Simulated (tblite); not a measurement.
Compound: C5H6F4Si.
Numbering: `[F:1][C:2]([F:3])=[C:4]([F:5])[C@@H:6]1[CH2:7][C@H:8]([F:9])[SiH2:10]1` (hydrogens: H11 on C6; H12, H13 on C7; H14 on C8; H15, H16 on Si10)

Cartesian coordinates in Å at the GFN2-xTB level; atoms count from 1:
```xyz
16
C5H6F4Si angstrom
F      3.1513   -1.6775    1.5679
C      2.4350   -0.7185    0.9929
F      3.1913    0.3530    0.7531
C      1.1481   -0.7771    0.6681
F      0.4737   -1.9126    0.9545
C      0.3734    0.2667   -0.0267
C     -0.9475    0.6768    0.6670
C     -1.8632    0.7668   -0.5637
F     -3.1119    0.2170   -0.3486
Si    -0.6084   -0.2524   -1.6236
H      1.0211    1.1284   -0.1835
H     -0.8725    1.5944    1.2480
H     -1.3057   -0.1198    1.3182
H     -2.0472    1.7966   -0.8829
H     -0.1315    0.3406   -2.8675
H     -0.9135   -1.6735   -1.6845
```

All values are computed: GFN2-xTB (tblite) harmonic vibrations without scaling, gas phase. The method is semi-empirical: single wavenumbers can be off by several per cent or more. Modes of hydrogen on silicon can be 10 to 20 % off. One conformer, not necessarily the lowest.

Harmonic wavenumbers (cm⁻¹): 34.3, 48.7, 101.1, 138.2, 189.3, 221.7, 257.8, 301.9, 376.0, 409.0, 422.2, 453.4, 461.0, 505.1, 531.6, 554.9, 617.8, 651.1, 685.9, 736.0, 820.8, 893.5, 993.8, 1028.6, 1048.1, 1064.3, 1073.4, 1155.1, 1190.2, 1194.8, 1236.9, 1250.3, 1295.8, 1300.7, 1469.3, 1770.8, 2316.7, 2354.4, 2930.1, 2993.9, 3008.5, 3019.0.

A = 2416, B = 551.1, C = 530.2 MHz; mass 170.017 u (most abundant isotopes); point group C1, symmetry number 1.

**Question.** Zero-point energy?

**Answer.** ½Σν̃ = 21553 cm⁻¹ = 61.62 kcal/mol.

**Question.** Give the ideal-gas entropy at 298.15 K and 1 bar in the rigid-rotor, harmonic-oscillator model (classical rotation).

**Answer.** Translation 41.33, rotation 30.50, vibration 32.53: S = 104.4 cal/(mol K).

**Question.** And Cp and H(298.15 K) − H(0)?

**Answer.** Cp = 41.25 cal/(mol K), of which vibrations give 33.31 (their classical limit is 42 R = 83.5); H(298.15 K) − H(0) = 7.42 kcal/mol without the zero-point energy, 5.05 from vibrations.

**Question.** Which modes carry the vibrational entropy at 298.15 K?

**Answer.** 34.3 cm⁻¹: 5.56; 48.7 cm⁻¹: 4.87; 101.1 cm⁻¹: 3.43; 138.2 cm⁻¹: 2.83; 189.3 cm⁻¹: 2.23; 221.7 cm⁻¹: 1.95 cal/(mol K); the other 36 give 11.65 together.

**Question.** Blend soft modes into free rotors: weight 1/[1 + (100 cm⁻¹/ν̃)⁴] for the oscillator and the rest for a rotor with moment μB/(μ + B), μ = h/(8π²ν), B = 10⁻⁴⁴ kg m². What vibrational entropy results?

**Answer.** 29.35 cal/(mol K) in place of 32.53, which changes −T·S at 298.15 K by +0.95 kcal/mol.

Hindered rotation and anharmonicity are outside this model. Other conformers, if any are populated, would add a mixing term that is left out. The structure is chiral; the term R ln 2 for an equal mix with its mirror image is left out.

Timing: the GFN2-xTB harmonic vibrations run behind this (16 atoms in its input) took 1.1 s on one thread of Arm Neoverse N1, with a peak memory of 0.18 GiB. The host was shared, so the time is rough.
